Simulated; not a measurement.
Calculated with an electronic-structure code (gas phase, PBE0-D4/def2-TZVP geometries, no zero-point term in ΔE). CCSD(T)/CBS adds triple-zeta CCSD(T) − MP2 to the extrapolated MP2 energy (def2 sets, frozen cores). This one scheme is used for every species. DFT in def2-TZVPP. B3LYP here is the variant with VWN-RPA as its local correlation; programs differ in this. One conformer a species, not always the lowest.

`BNC(=O)S` + `O[SiH](O)[SiH3]` → `BO[SiH](O)[SiH3]` + `NC(=O)S`  (ligand exchange at a B–N bond)

`BNC(=O)S`:

Cartesian coordinates in Å:
```
B 1.289 0.991 -0.548
N 0.091 0.246 -0.548
C -0.430 -0.450 0.539
O 0.068 -0.501 1.623
S -1.962 -1.271 0.110
H 1.590 1.526 -1.571
H 1.937 1.055 0.445
H -0.462 0.187 -1.390
H -2.121 -1.782 1.339
```

`O[SiH](O)[SiH3]`:

Z-matrix (Å, degrees):
```
Si
O 1 1.647
Si 1 2.344 2 104.5
O 1 1.648 2 112.8 3 -122.1
H 1 1.486 2 110.8 3 123.0
H 2 0.959 1 117.7 3 -172.2
H 3 1.487 1 111.3 2 55.4
H 3 1.490 1 109.9 2 -65.1
H 3 1.489 1 110.0 2 175.9
H 4 0.959 1 117.5 2 65.5
```

`BO[SiH](O)[SiH3]`:

```xyz
12

B    -1.722   -1.087    0.768
O    -1.457   -0.433   -0.378
Si   -0.129    0.431   -0.880
O     0.616   -0.370   -2.101
Si    1.464    0.679    0.821
H    -2.764   -1.672    0.863
H    -0.923   -1.073    1.670
H    -0.688    1.720   -1.368
H     0.164   -0.440   -2.944
H     2.568    1.536    0.312
H     0.852    1.346    2.002
H     2.019   -0.637    1.233
```

`NC(=O)S`:

Z-matrix (Å, degrees):
```
N
C 1 1.357
H 1 1.003 2 121.6
H 1 1.007 2 115.9 3 155.6
O 2 1.202 1 124.3 3 -164.2
S 2 1.794 1 116.6 3 17.0
H 6 1.343 2 98.6 1 5.4
```

Problem. Is it downhill or uphill in electronic energy at CCSD(T)/CBS, and by how much? (Estimate.)

Solution. Computed: Downhill: ΔE = -0.11 eV.

Problem. What do these levels give: PBE-D4, r2SCAN-D4, PBE0-D4, B3LYP-D4, r2SCAN, B3LYP, HF/def2-TZVPP, MP2/def2-TZVPP, CCSD(T)/def2-TZVPP, SCS-MP2/def2-QZVPP, MP2/CBS(def2), CCSD/CBS(def2)? (Estimate.)

Solution. The program gave: PBE-D4 -0.08, r2SCAN-D4 -0.11, PBE0-D4 -0.10, B3LYP-D4 -0.14, r2SCAN -0.10, B3LYP -0.12, HF/def2-TZVPP -0.20, MP2/def2-TZVPP -0.08, CCSD(T)/def2-TZVPP -0.09, SCS-MP2/def2-QZVPP -0.12, MP2/CBS(def2) -0.10, CCSD/CBS(def2) -0.12 eV.

Largest T1 diagnostic among the species: 0.016.

In def2-TZVPP, CCSD(T) changes the Hartree–Fock value by +0.11 eV (the triples alone add +0.02 eV) and MP2 changes it by +0.12 eV.

Wall times of runs on species here (7 to 12 atoms): PBE-D4/def2-TZVPP single point (4 runs), 1.8 to 2.7 s each on 2 to 4 threads; B3LYP-D4/def2-TZVPP single point (4 runs), 2.7 to 6.5 s each on 2 to 4 threads; r2SCAN-D4/def2-TZVPP single point (4 runs), 3.2 to 4.3 s each on 2 to 4 threads; PBE0-D4/def2-TZVP relaxation (4 runs), 7 to 37 s each on 2 to 4 threads, plus one NVIDIA H100 GPU for one of the runs; CCSD(T)/def2-QZVPP single point, 33 s on one NVIDIA H100 GPU, with 2 threads; PBE0-D4/def2-TZVP vibrational analysis (3 runs), 62 s to 1.7 min each on 2 threads, plus one NVIDIA H100 GPU for one of the runs. They ran on various AMD EPYC, Arm Neoverse and Intel Xeon processors. The hosts and some GPUs were shared, so the times are rough. The program was a development build.
